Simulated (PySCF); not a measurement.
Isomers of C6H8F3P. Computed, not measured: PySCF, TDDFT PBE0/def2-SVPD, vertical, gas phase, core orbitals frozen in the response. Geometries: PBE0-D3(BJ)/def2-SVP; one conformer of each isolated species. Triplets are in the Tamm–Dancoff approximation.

A. `C=[P@@]1(C(F)=C(F)F)C[C@H]1C`
B. `CC1=C(C(F)(F)F)PCC1`
C. `CC1=CCCP1C(F)(F)F`

Lowest singlet levels (six at most, fewer where fewer were computed) with oscillator strengths:

1. 5.09 eV (f 0.138); 5.77 eV (f 0.016); 5.85 eV (f 0.026); 6.71 eV (f 0.010); 6.86 eV (f 0.088); 6.99 eV (f 0.096); T1 3.59 eV
2. 5.51 eV (f 0.086); 6.23 eV (f 0.021); 6.36 eV (f 0.018); 6.53 eV (f 0.091); 6.79 eV (f 0.015); 7.19 eV (f 0.034); T1 3.91 eV
3. 3.87 eV (f 0.008); 4.22 eV (f 0.066); 5.03 eV (f 0.018); 5.41 eV (f 0.026); 5.91 eV (f 0.018); 5.98 eV (f 0.016); T1 3.42 eV

Question: Match each spectrum to its molecule.

Answer: 1 = B, 2 = C, 3 = A.
- A: S1 at 3.87 eV, HOMO→LUMO (73%), HOMO→LUMO+1 (25%); Löwdin shares by element: HOMO carbon 53% or more, phosphorus 18%, hydrogen 13% or more (atoms not listed hold the other 16%); LUMO carbon 47% or more, phosphorus 16% (atoms not listed hold the other 37%); HOMO -5.62 and LUMO -0.51 eV.
- B: S1 at 5.09 eV, HOMO→LUMO (95%); Löwdin shares by element: HOMO phosphorus 43%, carbon 29% or more, hydrogen 7% or more (atoms not listed hold the other 21%); LUMO carbon 61% or more, phosphorus 8% (atoms not listed hold the other 31%); HOMO -6.67 and LUMO -0.73 eV.
- C: S1 at 5.51 eV, HOMO→LUMO (85%), HOMO-1→LUMO (12%); Löwdin shares by element: HOMO carbon 43% or more, phosphorus 32% (atoms not listed hold the other 25%); LUMO carbon 60% or more, phosphorus 14% (atoms not listed hold the other 26%); HOMO -6.97 and LUMO -0.44 eV.

Cost: 3 timed runs behind this (TDDFT PBE0/def2-SVPD; inputs of 18 atoms) took 2.5 to 5.3 min of wall time each, on one thread of various Arm Neoverse processors. The hosts were shared with other jobs, which can slow a run.
